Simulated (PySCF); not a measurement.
Geometry:
```
atom   x (Å)   y (Å)   z (Å)
 Cu1   0.975   0.437   0.046
  S2   1.004   0.175   2.219
  C3   0.398  -1.539   2.385
  H4  -0.634  -1.659   2.016
  H5   0.403  -1.832   3.450
  H6   1.029  -2.263   1.842
  S7   0.949   0.697  -2.127
  C8  -0.729   1.364  -2.395
  H9  -1.517   0.685  -2.026
 H10  -0.901   1.510  -3.477
 H11  -0.879   2.339  -1.902
```

Total charge -1.

Geometry: PBE0-D3(BJ)/def2-SVP; GIAO absolute shieldings from PySCF, gas phase, non-relativistic, averaged over equivalent atoms.

At PBE/pcSseg-1 (pcSseg-2 on Cu) (185 basis functions, 54 s wall time on 1 thread of an Arm Neoverse N1, shared host):
| atoms | σ (ppm) |
| --- | --- |
| Cu1 | 930.1 |
| S2/S7 | 674.0 |
| C3/C8 | 163.3 |
| H4/H5/H6/H9/H10/H11 | 29.32 |

Estimate the result of repeating the calculation with B3LYP/pcSseg-1 (pcSseg-2 on Cu).

Answers


```json
{"atoms": "Cu1", "σ at B3LYP/pcSseg-1 (pcSseg-2 on Cu)": "1062.7", "change": "+132.6"}
{"atoms": "S2/S7", "σ at B3LYP/pcSseg-1 (pcSseg-2 on Cu)": "690.5", "change": "+16.5"}
{"atoms": "C3/C8", "σ at B3LYP/pcSseg-1 (pcSseg-2 on Cu)": "162.9", "change": "-0.4"}
{"atoms": "H4/H5/H6/H9/H10/H11", "σ at B3LYP/pcSseg-1 (pcSseg-2 on Cu)": "29.62", "change": "+0.30"}
```

The largest change is at Cu1 (Cu bonded to 2 S). Cost: 185 basis functions, 39 s wall time on 1 thread of an Arm Neoverse N1, shared host.
